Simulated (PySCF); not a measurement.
**From a computed spectrum to the compound**

A species of 11 atoms with charge 2 has these harmonic modes (PBE0, small Gaussian bases with core potentials, PySCF 2.14.0):

| cm⁻¹ | km/mol | symmetry |
| --- | --- | --- |
| 283 | 1.7 | e1 |
| 283 | 1.7 | e1 |
| 334 | 2.2 | a1 |
| 574 | 0.0 | e2 |
| 574 | 0.0 | e2 |
| 846 | 0.0 | e2 |
| 846 | 0.0 | e2 |
| 876 | 128.1 | a1 |
| 892 | 7.3 | e1 |
| 892 | 7.3 | e1 |
| 959 | 0.0 | e2 |
| 959 | 0.0 | e2 |
| 1032 | 19.4 | e1 |
| 1032 | 19.4 | e1 |
| 1080 | 0.0 | e2 |
| 1080 | 0.0 | e2 |
| 1146 | 6.0 | a1 |
| 1270 | 0.0 | a2 |
| 1422 | 0.0 | e2 |
| 1422 | 0.0 | e2 |
| 1464 | 24.2 | e1 |
| 1464 | 24.2 | e1 |
| 3211 | 0.0 | e2 |
| 3211 | 0.0 | e2 |
| 3220 | 101.2 | e1 |
| 3220 | 101.2 | e1 |
| 3231 | 11.2 | a1 |

Problem. Which species is it, and in which structure?

Solution. [Yb(Cp)]2+ (singlet in the valence; each metal's 4f electrons, 13 of them, lie in its core potential, out of spins and levels):
```xyz
11

Yb    0.0000    0.0000   -0.5805
C     1.2118    0.0000    1.5493
C     0.3745    1.1525    1.5493
C    -0.9804    0.7123    1.5493
C    -0.9804   -0.7123    1.5493
C     0.3745   -1.1525    1.5493
H     2.3067    0.0000    1.5903
H     0.7128    2.1938    1.5903
H    -1.8662    1.3559    1.5903
H    -1.8662   -1.3558    1.5903
H     0.7128   -2.1938    1.5903
```
Ideal gas at 298.15 K and 1 bar: S = 312.5 J/(mol K), Cp = 86.9 J/(mol K), H − H(0 K) = 15.6 kJ/mol (rigid rotor, harmonic modes, spin degeneracy alone, that of the 4f electrons in the core included). An lcecp potential fixes the number of 4f electrons, so in runs with it no electron can move into or out of that shell.
 Other answers can fit too; this one was computed.

The PySCF run behind this (11 atoms in its input) took 83 s of wall time on 2 threads of Arm Neoverse V1. The host was shared with other jobs.
